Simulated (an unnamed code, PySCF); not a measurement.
Complex: CHN (SMILES C#N) (first 3 atoms) with GeH4 (SMILES [GeH4]); geometry from B3LYP-D3(BJ)/def2-TZVP.
(charge 0, multiplicity 1):
```xyz
8

C     -0.156    -0.041     0.519
N     -0.310     0.432    -0.514
H     -0.012    -0.478     1.483
Ge     0.119     0.005     4.726
H     -0.532     1.240     4.087
H     -0.796    -0.573     5.812
H      1.484     0.376     5.318
H      0.326    -1.062     3.632
```

Interaction energies are E(AB) − E(A) − E(B) at the monomers' geometry in the complex; basis-set methods are counterpoise corrected. Rows marked so take none.

Cores are frozen in the correlated methods. Filled d and f shells under p-block atoms count as core. CBS(a, b) extrapolates the correlation energy as X⁻³ and adds the Hartree–Fock energy of set b. Rows in 6-31G* carry no dispersion term and start afresh at each structure (6-31G* with six Cartesian d functions); the Pople sets are all-electron and without relativity.

Codes used: unnamed code (Gaussian basis) for Hartree–Fock, density functionals and correlated methods; PySCF for 6-31G* rows, the dispersion terms. Values without a source in brackets are computed.

| level | interaction energy (kJ/mol) |
|---|---|
| BLYP/def2-TZVPPD | 0.8 |
| BP86/6-31G* (no counterpoise) | -0.2 |
| revPBE-D4/def2-TZVPPD | -2.9 |
| r2SCAN-D3(BJ)/def2-TZVPPD | -2.5 |
| B3LYP/6-31G* | ? |
| PBE0/def2-TZVPPD | ? |
| wB97M-V/def2-TZVPPD | -2.9 |
| B2PLYP-D4/def2-TZVPPD | -2.9 |
| MP2/CBS(aug-cc-pVTZ, aug-cc-pVQZ) + ΔCCSD(T)/aug-cc-pVDZ | -3.3 |

Question: Complete the blanks.

Answer: 
- B3LYP/6-31G*, interaction energy (kJ/mol): -0.6
- PBE0/def2-TZVPPD, interaction energy (kJ/mol): -1.9

The unnamed code is an electronic-structure program.
